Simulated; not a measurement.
Lv I, 116 electrons, occupied as [Rn] 5f14 6d10 7s2 7p3 7d1 (a chosen configuration; the ground configuration is not known). Method: scalar-relativistic Kohn-Sham, LDA (Slater exchange, Perdew-Wang correlation), spin-polarised, spherical densities, finite nucleus; open shells are filled with parallel spins first (spin-orbit coupling, left out, can overturn this in heavy ions); Fermi nuclear charge, rms radius 6.12 fm (estimated from 0.836 A^(1/3) + 0.57 fm); computed with a radial shooting solver on a logarithmic mesh with Libxc functionals.

Radial electron density D(r) = 4 pi r^2 rho(r):

```
   r/bohr * D(r) (the largest magnitude, 246, reaches the edge; | marks zero)
 0.000621 |           *
0.0007464 |              *
0.0008901 |                *
  0.00107 |                   *
 0.001286 |                      *
 0.001533 |                          *
 0.001843 |                             *
 0.002198 |                                 *
 0.002642 |                                    *
 0.003176 |                                       *
 0.003787 |                                        *
 0.004552 |                                         *
 0.005428 |                                         *
 0.006524 |                                       *
 0.007842 |                                     *
 0.009352 |                                   *
  0.01124 |                                 *
   0.0134 |                                   *
  0.01611 |                                      *
  0.01937 |                                            *
  0.02309 |                                                  *
  0.02776 |                                                      *
   0.0331 |                                                     *
  0.03979 |                                                *
  0.04782 |                                           *
  0.05703 |                                           *
  0.06855 |                                                 *
  0.08174 |                                                      *
  0.09825 |                                                    *
   0.1181 |                                           *
   0.1408 |                                     *
   0.1693 |                                       *
   0.2035 |                                          *
   0.2426 |                                     *
   0.2916 |                         *
   0.3478 |                  *
    0.418 |                  *
   0.5025 |                 *
   0.5992 |              *
   0.7202 |         *
   0.8588 |       *
    1.032 |     *
    1.241 |   *
     1.48 |  *
    1.779 | *
    2.121 |*
    2.549 |*
    3.064 *
    3.654 *
    4.392 *
    5.237 *
    6.295 *
    7.567 *
    9.023 *
    10.85 *
    12.93 *
    15.55 *
    18.69 *
    22.28 *
```

D(r) has 5 maxima, at r = 0.00463, 0.0291, 0.0858, 0.200, 0.460 bohr, and minima at 0.0113, 0.0522, 0.147, 0.380 bohr, inside which lie 1.76, 10.44, 30.32, 62.92 electrons.

The calculation behind this took 0.41 s on one thread (processor not recorded).
